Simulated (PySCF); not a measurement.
C2H3, charge +1, singlet, at a GFN2-xTB geometry (a state made from the parent by changing its charge), with bond 4-2 at 1.6 times its length. Base run: PySCF with R2SCAN/def2-SVP.

Geometry (Å):
```xyz
5

C      0.6718    -0.0918     0.0155
C     -0.5501     0.0752    -0.0127
H      1.7336    -0.2368     0.0400
H     -1.4537     1.5853    -0.0801
H     -1.3485    -0.6824    -0.0020
```
Charge +1, spin multiplicity 1.
All else is at PySCF's defaults.
Base energy -77.38071 Eh.

Variants of this job, named by their change:

```csv
change,ΔE vs base (mEh),SCF cycles,outcome
base,0.000,10,converged
level_shift = 1.0 (with mf.max_cycle = 100),0.000,34,converged
diis_space = 2,-,50,not converged
conv_tol_grad = 1e-3,0.000,10,converged
level_shift = 0.1 (with mf.max_cycle = 100),0.000,10,converged
diis_space = 12,0.000,10,converged
diis_space = 20,0.000,10,converged
conv_tol = 1e-7,0.000,8,converged
level_shift = 0.5 (with mf.max_cycle = 100),0.000,19,converged
diis_space = 4,0.000,9,converged
init_guess = mod_huckel,0.000,11,converged
damp = 0.5; diis_start_cycle = 5,0.000,12,converged
conv_tol = 1e-4,0.002,6,converged
```
